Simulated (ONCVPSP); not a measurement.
**Plane-wave convergence, ONCV potential for fermium (Fm)**

```json
{"Element": "Fm (Z = 100)", "Generator": "ONCVPSP 4.0.1", "Type": "optimised norm-conserving Vanderbilt (ONCV)", "Functional": "PBE", "Relativity": "fully relativistic", "Frozen core": "[Xe] 4f14 5d10", "Valence charge": "22", "Reference configuration": "5f11 6s2 6p6 6d1 7s2", "Partial waves": "6s+7s: rc 1.95 bohr, ncon 4, nbas 9, qcut 5.3 1/bohr, 3 projectors, debl 1 Ha; 6p: rc 1.75 bohr, ncon 4, nbas 7, qcut 5.1 1/bohr, 2 projectors, debl 3.8 Ha; 6d: rc 3.15 bohr, ncon 4, nbas 9, qcut 5.1 1/bohr, 1 projector; 5f: rc 0.90 bohr, ncon 5, nbas 9, qcut 12.8 1/bohr, 2 projectors, debl 2.8 Ha", "Local potential": "polynomial inside 0.65 bohr (lpopt 5, dvloc0 -1 Ha)", "Core correction": "Teter function, fcfact 3.5, rcfact 1.55"}
```

Open shells are filled in proportion to 2j + 1.

Question: For each optimised wave give the share of its norm inside rc, the residual kinetic energy above qcut (Ha) and the cutoffs (Ha) for errors of 10, 1, 0.1 and 0.01 mHa per electron.

Answer:

```csv
wave,norm inside rc,residual KE,10 mHa,1 mHa,0.1 mHa,0.01 mHa
6s,0.949,1.1e-04,8.6,11.4,14.7,59.1
7s,0.059,7.9e-05,6.3,10.8,13.9,34.9
s projector 3,0.096,2.5e-04,8.7,12.4,17.1,36.4
6p j=3/2,0.614,3.2e-03,10.4,25.0,46.4,56.0
p projector 2 j=3/2,0.091,8.3e-03,12.7,27.0,52.5,61.4
6p j=1/2,0.806,2.6e-03,6.8,25.7,47.4,64.4
p projector 2 j=1/2,0.119,8.1e-03,12.2,32.5,60.2,68.5
6d j=5/2,0.537,4.6e-09,4.5,6.4,8.1,9.5
6d j=3/2,0.629,1.4e-08,5.0,7.0,8.7,10.2
5f j=7/2,0.401,5.7e-03,76.5,220.3,391.4,434.2
f projector 2 j=7/2,0.108,4.4e-03,74.0,96.0,235.1,450.9
5f j=5/2,0.427,6.7e-03,77.9,229.0,393.6,435.7
f projector 2 j=5/2,0.108,4.5e-03,74.5,95.5,181.2,420.7
```

The occupied waves need 229 Ha and 394 Ha for 1 and 0.1 mHa. Note: ghosts flagged at negative energy: s at -975.2 eV, p3/2 at -664.6 eV, d5/2 at -369.5 eV, p1/2 at -544.1 eV, d3/2 at -357.6 eV; GHOST(+) flagged for s at 80.1 eV, p3/2 at 171.3 eV, p1/2 at 234.1 eV. A true bound ghost makes a file unfit for plane-wave use. 2 of 4 tests not solved or not reliable.

Timing: the ONCVPSP run behind this took 9.5 s of wall time on one thread (processor not recorded).
